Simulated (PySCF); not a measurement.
C₆ coefficients of unlike pairs at BLYP

Calculated with PySCF 2.14 from the dipole response of each species, C₆(A,B) = (3/π) ∫ α_A(iu) α_B(iu) du, in atomic units, from isotropic polarisabilities. For ions this is the dispersion term alone; charge-induced terms of lower order in 1/R come first.

```csv
species,configuration,basis,relativity,α (bohr³),C₆ (like pair)
S+,[Ne] 3s2 3p3 (4S),dyall-acv3z (19s12p6d4f),spin-free X2C,11.02,54.32
Rn(3+),[Xe] 4f14 5d10 6s2 6p3 (4S),aug-cc-pwCVTZ-PP with ECP60MDF (8s7p6d4f1g),core potential,11.04,79.91
F(3+),[He] 2s2 2p2 (3P),aug-cc-pCVQZ-DK (9s8p6d4f2g),spin-free X2C,0.9279,0.8393
V,[Ar] 3d3 4s2 (4F),"x2c-QZVPPall with one added diffuse shell each of s, p, d, f, g type (12s8p6d4f3g)",spin-free X2C,85.12,898.1
```

Estimate C₆ for V with S+.

The integral gives 189.4. The combination rule 2 C_A C_B / (C_A α_B/α_A + C_B α_A/α_B) gives 182.1 and the geometric mean 220.9.

No spin-orbit coupling is included, so Rn(3+), close to jj coupling, stand for model states.

The other pairs:

```tsv
pair	C₆
V, Rn(3+)	207.0
F(3+), S+	6.187
Rn(3+), S+	64.29
F(3+), Rn(3+)	8.034
V, F(3+)	18.68
```
